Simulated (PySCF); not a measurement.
Structure problem from calculated spectra and properties.

Formula: C3H11FSi2.

| Property | Result |
| --- | --- |
| Dipole | 1.87 D [B3LYP/def2-SVPD] |
| Rotational structure | rotational constants A, B, C: 3.148, 1.304, 0.973 GHz [PBE0-D3(BJ)/def2-SVP] |
| 1H NMR | chemical shifts (computed TMS as zero) by class: 4.66 (1 H), 4.23 (1 H), 3.86 (3 H), 3.70 (3 H), 1.36 (1 H), 0.81 (1 H), 0.49 (1 H) ppm [GIAO CAM-B3LYP/pcSseg-1] |
| 13C NMR | chemical shifts (computed TMS as zero) by class: 88.7 (1 C), 23.9 (1 C), 10.2 (1 C) ppm [GIAO CAM-B3LYP/pcSseg-1] |
| XPS | Si2p3/2 106.4, Si2p3/2 106.8, C1s 290.4, C1s 290.6, C1s 293.1, F1s 692.2, Si1s 1846.1, Si1s 1846.6 eV [ΔSCF SCAN, pcX-2 on the ionised atom, pcseg-1 elsewhere, spin-free X2C, 2p3/2 from a spin–orbit splitting computed afterwards within the 2p shell] |
| Valence photoelectron | vertical ionisation energy: 9.92 eV [ΔSCF B3LYP/def2-SVPD] |
| Polarisability | 95.7 au [B3LYP/def2-SVPD] |
| UV, strongest line | among the 10 lowest singlet transitions: S3 at 7.76 eV (160 nm, f = 0.214) [TDDFT B3LYP/def2-SVPD] |
| NMR, other nuclei | isotropic shieldings of nuclei other than C and H, by class: 404 (1 F), 404 (1 Si), 405 (1 Si) ppm [GIAO CAM-B3LYP/pcSseg-1] |
| Triplet | lowest triplet excitation (Tamm–Dancoff): 6.75 eV [TDA B3LYP/def2-SVPD] |

The electronic properties come from PySCF, for the isolated species, density fitting. Levels stand in brackets. The structure is a single PBE0-D3(BJ)/def2-SVP conformer in the gas phase; no vibrational or solvent corrections. NMR values are class means; diastereotopic atoms form classes of their own.

**Question.** What is the compound? Reason from the data.

**Answer.** Numbering: `[F:1][CH2:2][C@@H:3]([SiH3:4])[CH2:5][SiH3:6]`. Its formula, C3H11FSi2, gives 0 degrees of unsaturation, so no ring and no π bond. 3 carbons fall into 3 classes; from least to most shielded: sp3 C–F carbon [C2] (88.7 ppm), sp3 carbon bound to silicon [C3] (23.9 ppm), sp3 carbon bound to silicon [C5] (10.2 ppm). Hydrogen classes from least to most shielded: 1 H on an sp3 C–F carbon, C2 (4.66 ppm), 1 H on an sp3 C–F carbon, C2 (4.23 ppm), 3 H on an SiH3 silicon, Si6 (3.86 ppm), 3 H on an SiH3 silicon, Si4 (3.70 ppm), 1 H on an sp3 carbon bound to silicon, C3 (1.36 ppm), 1 H on an sp3 carbon bound to silicon, C5 (0.81 ppm), 1 H on an sp3 carbon bound to silicon, C5 (0.49 ppm). The other shieldings belong to: 404 ppm, alkyl fluorine [F1]; 404 ppm, SiH3 silicon [Si4]; 405 ppm, SiH3 silicon [Si6]. The core levels belong to: Si2p3/2 106.4 eV, SiH3 silicon [Si6]; Si2p3/2 106.8 eV, SiH3 silicon [Si4]; C1s 290.4 eV, sp3 carbon bound to silicon [C5]; C1s 290.6 eV, sp3 carbon bound to silicon [C3]; C1s 293.1 eV, sp3 C–F carbon [C2]; F1s 692.2 eV, alkyl fluorine [F1]; Si1s 1846.1 eV, SiH3 silicon [Si6]; Si1s 1846.6 eV, SiH3 silicon [Si4]. The first electron is taken from the HOMO, whose largest Löwdin shares are 0.24 on an sp3 carbon bound to silicon, 0.21 on an sp3 carbon bound to silicon, 0.16 on an SiH3 silicon and 0.14 on an SiH3 silicon. The optimised geometry has point group C1 and is an asymmetric top. Structure: `FC[C@@H]([SiH3])C[SiH3]`. Computed isomers that give other values at the same levels: `CC([SiH3])([SiH3])CF` (13C chemical shifts (computed TMS as zero) by class: 94.2 (1 C), 16.3 (1 C), 10.2 (1 C) ppm); `CC[SiH2][C@@H](F)[SiH3]` (13C chemical shifts (computed TMS as zero) by class: 78.6 (1 C), 9.4 (1 C), 1.4 (1 C) ppm); `C[SiH2]C[C@@H](F)[SiH3]` (13C chemical shifts (computed TMS as zero) by class: 88.8 (1 C), 20.3 (1 C), -4.3 (1 C) ppm). The assignments are read from this structure; whether some other isomer fits the data as well wasn't checked. The mirror image fits equally.

The values belong to the conformer `[F:1][CH2:2][C@@H:3]([SiH3:4])[CH2:5][SiH3:6]`: F1–C2–C3–Si4 172°, C2–C3–C5–Si6 58°.

Timing: 7 timed runs behind this (inputs of 17 atoms) needed 22 s to 4 min of wall time each (median 28 s), on one thread (processor not recorded). For example: CAM-B3LYP/pcSseg-1 NMR shielding (4 runs), 22 to 28 s each; PBE0-D3(BJ)/def2-SVP geometry optimisation, 56 s; TDDFT B3LYP/def2-SVPD, 4 min. Each time covers all that its run computed.
